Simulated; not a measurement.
The structure below was handed to an optimiser as a first guess. C2H8NSi (charge +1), drawn as C1[NH2+]C[SiH2]1.

```xyz
12

C     -0.3518    -1.0113    -0.2401
Si     1.3302    -0.2223    -0.2556
C      0.0952     1.0542     0.2894
N     -1.0774     0.1801     0.2070
H     -0.4127    -1.8361     0.5033
H     -0.6665    -1.3296    -1.2581
H      1.8427     0.0148    -1.6131
H      2.1958    -0.6897     0.8371
H      0.2861     1.3932     1.3312
H      0.0323     1.8997    -0.4302
H     -1.5172     0.0345     1.1460
H     -1.7568     0.5127    -0.5169
```
Charge +1, spin multiplicity 1.

Q: What does the optimisation end at, by PBE-D3(BJ)/def2-TZVP, restricted as run?

A: After 6 energy evaluations the energy has fallen by 55.8 kJ/mol and the intended bonds are there. The end point (C2v): first-order saddle, 94i cm⁻¹. The lowest imaginary mode moves mainly H12, H11, H5, H6, H10. The symmetry of the start probably held the run here.
Displaced along the imaginary mode, the structure relaxes by a further 1.33 kJ/mol and now the bonds are those of the previous point (now against before: another conformation, C–N–C–Si torsions 17° against 0°). The end point (Cs): minimum.

Final geometry:
Distances (Å): C1–Si2 1.931, C1–N4 1.536, C1–H5 1.095, C1–H6 1.097, Si2–C3 1.931, Si2–H7 1.483, Si2–H8 1.485, C3–N4 1.536, C3–H9 1.095, C3–H10 1.097, N4–H11 1.028, N4–H12 1.030; angles (°): Si2–C1–N4 89.6, Si2–C1–H5 122.7, Si2–C1–H6 113.3, N4–C1–H5 111.3, N4–C1–H6 108.2, H5–C1–H6 109.4, C1–Si2–C3 75.7, C1–Si2–H7 116.8, C1–Si2–H8 113.5, C3–Si2–H7 116.8, C3–Si2–H8 113.5, H7–Si2–H8 114.8, Si2–C3–N4 89.6, Si2–C3–H9 122.7, Si2–C3–H10 113.3, N4–C3–H9 111.3, N4–C3–H10 108.2, H9–C3–H10 109.4, C1–N4–C3 101.0, C1–N4–H11 110.2, C1–N4–H12 114.4, C3–N4–H11 110.2, C3–N4–H12 114.4, H11–N4–H12 106.7.

Another start of this set ends 102.7 kJ/mol lower at this level (CC[SiH]=[NH2+]; C1). Bonds are judged by distance (1.2 times the sum of covalent radii, 1.32 for bridging hydrogen, 1.5 where pieces are held stiffly; atoms across a flat four-ring of two O, N, S or halogen bridges, and doubly bridged s-block atoms, are not joined).
